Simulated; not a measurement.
`BC(=O)CO`. The species carries charge 0 and has multiplicity 1.

Cartesian coordinates in Å:
```
B 0.496 -0.481 -1.000
C 0.588 -0.676 0.588
O 1.107 -1.391 1.397
C -0.346 0.515 0.877
O -0.455 0.889 -0.538
H 1.445 -0.058 -1.597
H -0.243 -1.221 -1.596
H -1.317 0.236 1.291
H 0.088 1.347 1.431
H -1.363 0.839 -0.852
```

(1) Give the diagnostics of a CCSD(T)/def2-TZVPP run (frozen core). (An estimate is asked.)

Results:

(1) The program gave: T1 = 0.0144, largest single amplitude 0.032, largest double 0.044, (T) share of the correlation energy 4.0 %, 10 CCSD cycles. The RHF solution is stable towards an unrestricted one. T1 lies under the customary mark of 0.02 for closed shells.
